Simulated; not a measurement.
`C[BH][AlH2]` + `NC[SiH2]N` → `NC[SiH2][NH][AlH2]` + `BC`  (cleavage of the Al–B bond)

Calculated with an electronic-structure code (gas phase, PBE0-D4/def2-TZVP geometries, no zero-point term in ΔE). CBS: MP2 limit from def2 TZ/QZ plus the TZ coupled-cluster correction, frozen cores. This one scheme is used for every species. Functionals use def2-TZVPP. B3LYP here is the variant with VWN-RPA as its local correlation; programs differ in this. Each species was taken in one conformer, which may not be the lowest.

CCSD(T)/CBS gives -1.46 eV.

(1) Another level gave -1.57 eV. Which?
A. PBE0-D4/def2-TZVPP
B. B3LYP/def2-TZVPP
C. HF/def2-TZVPP
D. MP2/def2-TZVPP

Largest T1 diagnostic among the species: 0.011.

## Answers

(1) D. MP2/def2-TZVPP -1.57, PBE0-D4 -1.33, B3LYP -1.43, HF/def2-TZVPP -1.52 eV.

From PBE to PBE0 (25 % exact exchange), in def2-TZVPP and without D4, ΔE moves by −0.04 eV.

CCSD(T)/CBS has its own doubt, a few kJ/mol and more with outer-core shells, so smaller differences from it don't rank the levels.

Wall times of runs on species here (7 to 14 atoms): PBE0-D4/def2-TZVPP single point (4 runs), 1 to 4.5 s each; CCSD(T)/def2-TZVPP single point (4 runs), 7 s to 16 min each. They ran on 2 to 4 threads of various AMD EPYC and Arm Neoverse processors (where recorded). Some hosts were shared, and the program was a development build.
